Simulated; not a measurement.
Charge is removed step by step from the 3d down level of neutral copernicium, starting from [Ar] 3d(up 5, down 5) 4s2 4p6 4d10 4f14 5s2 5p6 5d10 5f14 6s2 6p6 6d10 7s2. All-electron calculation, scalar-relativistic Kohn-Sham, BLYP, spin-polarised, spherical densities, finite nucleus; Fermi nuclear charge, rms radius 6.07 fm (estimated from 0.836 A^(1/3) + 0.57 fm). Program: a radial shooting solver on a logarithmic mesh with Libxc functionals.

removed (e)  E - E(0) (eV)  eigenvalue (eV)  E minus straight line (eV)
0                    0.000          -6305.0                       0.000
0.1                 629.12          -6317.3                      -5.595
0.2                 1259.5          -6329.7                      -9.954
0.3                 1891.1          -6342.2                     -13.075
0.4                 2523.9          -6354.6                     -14.955
0.5                 3158.0          -6367.1                     -15.590
0.6                 3793.3          -6379.7                     -14.978
0.7                 4429.9          -6392.2                     -13.116
0.8                 5067.7          -6404.8                     -10.001
0.9                 5706.8          -6417.4                      -5.630
1                   6347.1          -6430.0                       0.000

Removing the whole electron costs 6347.1 eV by Delta-SCF, against 6305.0 eV from minus the eigenvalue at the starting occupation. Slater's transition state (half an electron removed) gives 6367.1 eV. Integrating minus the eigenvalue over the occupation (Janak's theorem) gives 6367.3 eV. In this scalar-relativistic scheme the density is built from large components alone, so the theorem holds only approximately. The mean slope of the eigenvalue, de/dn, is 125 eV per electron.

Run times: 11 timed runs behind this needed 0.34 to 0.35 s of wall time each (median 0.34 s), on one thread (processor not recorded).
